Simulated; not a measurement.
Rb3+, 34 electrons, occupied as [Ar] 3d10 4s2 4p4.

All-electron calculation, scalar-relativistic Kohn-Sham, r2SCAN, spin-unpolarised, spherical densities, finite nucleus; meta-GGA in the generalised Kohn-Sham scheme; Fermi nuclear charge, rms radius 4.2036 fm. Program: a radial shooting solver on a logarithmic mesh with Libxc functionals.

Energy parts (eV):
total: -81062.874
kinetic: 83026.749
electron-nucleus: -194175.167
Hartree: 32806.946
exchange-correlation: -2721.403

Orbitals (lengths in bohr, moments of r in powers of bohr; r(max) is where P^2 peaks; r(90%) holds 90 % of the orbital's charge):
orbital,occ.,eigenvalue (eV),<r^4>,r(max),r(90%),<1/r>
1s,2,-15107.47,0.00001237,0.02629,0.0721,37.87
2s,2,-2059.566,0.002397,0.1494,0.275,8.449
2p,6,-1827.653,0.001735,0.1197,0.253,8.241
3s,2,-340.5661,0.1393,0.4501,0.755,2.816
3p,6,-265.2861,0.1633,0.4461,0.786,2.658
3d,10,-141.2589,0.2327,0.3943,0.851,2.393
4s,2,-65.0831,7.348,1.239,2.04,0.9551
4p,4,-47.1880,12.17,1.371,2.31,0.8386
4d,0,-22.3815,48.67,1.795,3.28,0.6058
5s,0,-19.1926,227.8,3.088,4.80,0.3989

The highest occupied level is 4p at -47.188 eV. The density falls to 0.001 e/bohr^3 at r = 3.20 bohr. Summed over all electrons, <r^2> = 21.71 bohr^2, which gives a Langevin (diamagnetic) susceptibility term of -17.2 x 10^-6 cm^3/mol. For comparison, the ionisation energy in NIST's Atomic Spectra Database is 52.2 eV (semi-empirical). In exact Kohn-Sham theory the highest level is minus the ionisation energy, but local and semilocal functionals leave it too shallow, through self-interaction and a potential that decays too fast; potentials with the right tail come closer. The electron density at the nucleus is 5.577e+04 e/bohr^3 (large components only).

Beside tabulated values, note that spin-unpolarised runs miss the spin-polarisation part of the exchange energy of open shells.

Time and hardware: the calculation behind this took 0.13 s of wall time on one thread (processor not recorded).
